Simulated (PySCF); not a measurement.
C₆H₁₃N₃Si: full NMR table

```yaml
Formula: C6H13N3Si
SMILES: Cc1nnc([SiH3])n1C(C)C
Point_group_of_the_computed_structure: C1
Degrees_of_unsaturation: 3
Carbon_signals: 5
Proton_signals: 4
```

Mapped SMILES: `[CH3:1][c:2]1[n:3][n:4][c:5]([SiH3:6])[n:7]1[CH:8]([CH3:9])[CH3:10]`; H(Xn) means a hydrogen on atom n.

Theory: structure optimised with GFN2-xTB, GIAO PBE0/pcSseg-1 shieldings, in PySCF 2.14 (rapidly exchanging positions averaged, non-relativistic, in vacuum, single conformer).

References, each an isolated molecule treated in the same way: ¹H (σref 31.72) and ¹³C (σref 186.93) and ²⁹Si (σref 349.16) vs TMS; ¹⁵N (σref 267.73) against NH3.

| carbon | δC, type | δH (multiplicity) | HMBC from (2–3 bonds) | span of the C tensor (ppm) |
| --- | --- | --- | --- | --- |
| C1 | 16.1, CH3 | 2.66 (s) | – | 21 |
| C2 | 154.0, C | – | H(C8), H(C1) | 161 |
| C5 | 151.8, C | – | H(Si6), H(C8) | 144 |
| C8 | 51.0, CH | 4.36 (sept) | H(C9)/H(C10) | 42 |
| C9/C10 | 24.0, CH3 | 1.52 (d) | H(C8), H(C9)/H(C10) | 38 |

Other nuclei:
| atoms | nucleus | environment | δ (ppm) | σ (ppm) |
| --- | --- | --- | --- | --- |
| H(Si6) | ¹H | hydrogen on a silicon bonded to C | 4.57 | 27.15 |
| Si6 | ²⁹Si | silicon bonded to C, 3 H | -88.6 | 437.7 |
| N4 | ¹⁵N | pyridine-type nitrogen of an azole | 392.1 | -124.3 |
| N3 | ¹⁵N | pyridine-type nitrogen of an azole | 375.6 | -107.9 |
| N7 | ¹⁵N | pyrrole-type ring nitrogen | 221.7 | 46.0 |

1. Carbon types of the structure: 2 × C, 1 × CH, 3 × CH3, leaving 3 H on heteroatoms.
2. δC 154.0, 151.8: substituted aromatic carbon next to a ring nitrogen.
3. δC 51.0: sp3 CH bonded to N; the inductive effect lowers its shielding.
4. δC 24.0: methyl carbon; saturated and bonded to C and H only.
5. δC 16.1: methyl carbon on an aromatic ring; aliphatic region, no heteroatom directly attached.
6. δH 4.36: hydrogen on an sp3 CH bonded to N; its carbon carries N, an electronegative neighbour.

Shifts are as computed. Against solution values, carbons near 30 ppm lie about +3 ppm off and those near 130 ppm about +5 ppm. Of 1211 compounds with measured shifts, 218 miss one by over three times the rms of a fit or turn the order of signals round; such compounds aren't used in these exercises. Experimental scales use liquid or dissolved standards, which lie at an offset from isolated NH3 (liquid NH3: subtract about 20 ppm). Unscaled 15N shifts of sp2 nitrogen come out 20 to 40 ppm too high even then. Multiplicities follow the n + 1 count of equivalent neighbours, as no J values were calculated; m marks all less simple cases, F and P coupling included.

Run time: the PBE0/pcSseg-1 NMR shielding run behind this (23 atoms in its input) took 72 s on one thread of Arm Neoverse V1, with a peak memory of 1.1 GiB. The host was shared with other jobs, which can slow a run.
